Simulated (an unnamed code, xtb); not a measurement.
## C3H7BCa: which of two structures lies lower

Structure X: a singlet given by its coordinates. Structure Y: a singlet given by its coordinates. Both are isolated molecules in the gas phase, relaxed with B3LYP/6-31G*.

X (Å):

```yaml
atoms:
  - { symbol: C, position_ang: [0.3382, 1.4102, 3.3912] }
  - { symbol: C, position_ang: [-0.4748, 0.8425, 2.4691] }
  - { symbol: C, position_ang: [-0.5265, -0.3020, 0.0985] }
  - { symbol: B, position_ang: [-0.2674, 0.9019, 0.8937] }
  - { symbol: Ca, position_ang: [1.4610, -0.9607, 1.7139] }
  - { symbol: H, position_ang: [1.1417, 2.0862, 3.0909] }
  - { symbol: H, position_ang: [0.1967, 1.2942, 4.4653] }
  - { symbol: H, position_ang: [-1.2834, 0.2159, 2.8701] }
  - { symbol: H, position_ang: [0.3945, 1.8273, 0.4746] }
  - { symbol: H, position_ang: [-1.1642, -1.1244, 0.4554] }
  - { symbol: H, position_ang: [-0.3105, -0.3788, -0.9689] }
  - { symbol: H, position_ang: [2.6944, -2.5147, 2.1019] }
```

Close contacts (Å): C1–C2 1.35, C2–B4 1.59, C2–Ca5 2.75, C3–B4 1.47, C3–Ca5 2.64, B4–Ca5 2.67, C1–H6 1.09, C1–H7 1.09, C2–H8 1.10, C3–H10 1.10, C3–H11 1.09, B4–H9 1.21, Ca5–H12 2.02.

Y (Å):

```tsv
atom	x (Å)	y (Å)	z (Å)
C	0.1662	0.7213	-1.1390
C	-0.4523	-0.4126	-0.4872
C	-0.3085	-1.7451	-0.7881
B	1.1555	0.7376	-2.2405
Ca	2.1758	-0.8456	-0.2819
H	1.5238	1.7290	-2.7980
H	1.7606	-0.2916	-2.5576
H	-0.2133	1.6794	-0.7812
H	3.6928	-1.2560	0.9855
H	-1.0519	-0.1916	0.4003
H	0.0869	-2.0725	-1.7504
H	-0.8024	-2.5067	-0.1922
```

Close contacts (Å): C1–C2 1.45, C1–B4 1.48, C1–Ca5 2.69, C2–C3 1.37, C2–Ca5 2.67, C3–Ca5 2.69, B4–Ca5 2.72, C1–H8 1.09, C2–H10 1.09, C3–H11 1.09, C3–H12 1.09, B4–H6 1.20, B4–H7 1.24, Ca5–H7 2.38, Ca5–H9 2.02.

Energies in hartree; the thermal terms are from B3LYP/6-31G* harmonic frequencies (ideal gas, rigid rotor, one conformer each, 298.15 K, 1 atm) and include the zero-point energy:

```
                              X           Y
E, CCSD(T)/def2-SVP  −819.610176  −819.614838
    E, MP2/def2-SVP  −819.525254  −819.531450
  E, MP2/def2-TZVPP  −819.962893  −819.967700
  zero-point energy     0.084196     0.084822
       H(298 K) − E     0.093389     0.093069
       G(298 K) − E     0.051395     0.054188
```

Task: Correct the CCSD(T) difference for the basis set by the MP2 change, then work out ΔE, ΔE₀, ΔH and ΔG for X → Y in kcal/mol (1 Eh = 627.51 kcal/mol) and the equilibrium ratio [Y]/[X].

Result: 1. Differences Y − X: CCSD(T) −0.004662, MP2 in the small set −0.006196, MP2 in the large set −0.004807 Eh.
2. ΔE = −0.004662 + (−0.004807 − (−0.006196)) = −0.003273 Eh = −2.05 kcal/mol.
3. ΔE₀ = ΔE + ΔZPE = −0.003273 + (+0.000626) Eh = −1.66 kcal/mol.
4. ΔH = ΔE + (−0.000320) Eh = −2.25 kcal/mol.
5. ΔG = ΔE + (+0.002793) Eh = −0.30 kcal/mol, so ΔS = (ΔH − ΔG)/T = −27.4 J/(mol K).
6. kT = 0.9442 mEh, so K = [Y]/[X] = exp(−ΔG/kT) = exp(+0.51) ≈ 1.7.

The two are too close for this level to say which is favoured. An error of 1 kcal/mol in ΔG would change K by a factor of 5.4. Mirror images and further conformers aren't counted.

Other levels gave ΔE = −5.4 (B3LYP/6-31G*); −2.2 (HF/def2-SVP); −3.9 (MP2/def2-SVP); −2.9 (CCSD(T)/def2-SVP) kcal/mol. The correlated steps freeze 9 core orbitals; the last core shell of Ca is correlated, in a basis made for valence electrons. Programs: unnamed code.

The unnamed code was a development build.
